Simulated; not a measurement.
The numbers below are computed, except where a source is named.
All-electron atom: the caesium ion Cs3+ in [Kr] 4d10 5s2 5p4. Code: a radial shooting solver on a logarithmic mesh with Libxc functionals. Model: Dirac Kohn-Sham, RPBE, spin-unpolarised, spherical densities, finite nucleus; open shells fill j = l - 1/2 first; Fermi nuclear charge, rms radius 4.8041 fm.

Radial electron density D(r) = 4 pi r^2 rho(r):

```
   r/bohr * D(r) (the largest magnitude, 93.2, reaches the edge; | marks zero)
 0.004519 |             *
 0.005219 |                *
 0.006027 |                    *
  0.00696 |                       *
 0.008039 |                           *
 0.009358 |                               *
  0.01081 |                                   *
  0.01248 |                                      *
  0.01441 |                                        *
  0.01665 |                                          *
  0.01923 |                                          *
   0.0222 |                                         *
  0.02585 |                                       *
  0.02985 |                                      *
  0.03448 |                                     *
  0.03982 |                                     *
  0.04598 |                                        *
   0.0531 |                                            *
  0.06182 |                                                 *
   0.0714 |                                                     *
  0.08245 |                                                      *
  0.09523 |                                                    *
     0.11 |                                               *
    0.127 |                                          *
   0.1479 |                                       *
   0.1708 |                                        *
   0.1972 |                                            *
   0.2278 |                                              *
    0.263 |                                           *
   0.3038 |                                    *
   0.3536 |                         *
   0.4084 |                 *
   0.4717 |               *
   0.5447 |                *
   0.6291 |                 *
   0.7265 |                 *
    0.839 |             *
   0.9768 |         *
    1.128 |      *
    1.303 |    *
    1.505 |   *
    1.738 |  *
    2.007 | *
    2.336 |*
    2.698 |*
    3.116 *
    3.598 *
    4.156 *
    4.799 *
    5.587 *
```

D(r) has 4 maxima, at r = 0.0183, 0.0805, 0.230, 0.650 bohr, and minima at 0.0356, 0.151, 0.475 bohr, inside which lie 2.02, 11.19, 28.93 electrons.

The calculation behind this took 0.2 s of wall time on one thread (processor not recorded).
